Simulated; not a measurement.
Problem. Coherent X-ray form factor from a spherical all-electron density. Method: scalar-relativistic Kohn-Sham, LB94 model potential, spin-polarised, spherical densities, finite nucleus; Fermi nuclear charge, rms radius of each element as measured or else 0.836 A^(1/3) + 0.57 fm; computed with a radial shooting solver on a logarithmic mesh with Libxc functionals.

sin(theta)/lambda (1/angstrom),f0 (electrons)
0.05,72.727
0.1,71.922
0.15,70.622
0.2,68.887
0.25,66.793
0.3,64.424
0.4,59.205
0.5,53.853
0.6,48.808
0.8,40.349
1,33.911
1.25,27.696
1.5,22.885
2,16.805

The species is in the configuration that NIST lists as its ground one. Which atom or ion scatters so?

Solution. The actinium ion Ac16+, [Xe] 4f14 5d5. Extrapolating in s^2 from the first two rows gives f0(0) = 73.0, near the electron count 73; among species with that count, the fall with angle is slower the higher Z, and the table is that of Z = 89; from so few rows the species is fixed only to a neighbour or two.

The run behind this took 0.27 s on one thread (processor not recorded).
